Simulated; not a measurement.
The structure below was handed to an optimiser as a first guess. [Hf(OH)4]+ (intended: bonds 4 Hf–O, 4 H–O), all coordinates scaled by 1.25.

```xyz
9

Hf     0.0394    -0.2671    -0.0441
O      1.9318    -0.5485    -1.3859
H      2.6850     0.3917    -1.4150
O      0.5534     0.0152     2.2165
H      0.4359     1.1719     2.5365
O     -0.7715     1.8064    -0.7591
H     -1.3510     1.7306    -1.8170
O     -1.6376    -1.8908    -0.1959
H     -1.8855    -2.4094     0.8640
```
Charge +1, spin multiplicity 2.

Task: Describe the outcome of relaxing it with PBE/def2-TZVP with def2 ECPs, unrestricted.

Result: After 28 energy evaluations the energy has fallen by 162.8 kcal/mol and it ends with the intended bonds: the stretched bonds shorten and the bent Hf–O–H units open to nearly linear. Against the start: Newly counted as bonds: O2–H3 (1.21 → 0.97 Å), O4–H5 (1.21 → 0.97 Å), O6–H7 (1.21 → 0.97 Å), O8–H9 (1.21 → 0.97 Å). The end point (D2d): minimum.

Final geometry:
Bonds (Å): Hf1–O2 1.948, Hf1–O4 1.948, Hf1–O6 1.948, Hf1–O8 1.948, O2–H3 0.971, O4–H5 0.971, O6–H7 0.971, O8–H9 0.971; angles (°): O2–Hf1–O4 115.2, O2–Hf1–O6 106.7, O2–Hf1–O8 106.7, O4–Hf1–O6 106.7, O4–Hf1–O8 106.7, O6–Hf1–O8 115.2, Hf1–O2–H3 172.9, Hf1–O4–H5 172.9, Hf1–O6–H7 172.8, Hf1–O8–H9 173.0.

At the end point <S²> = 0.75. Spin–orbit coupling is left out, which matters for heavy atoms. The multiplicity was held at 2; other spin states were not compared, and one may lie lower. Bonds are judged by distance (1.2 times the sum of covalent radii, 1.32 for bridging hydrogen, 1.5 where pieces are held stiffly; atoms across a flat four-ring of two O, N, S or halogen bridges, and doubly bridged s-block atoms, are not joined).
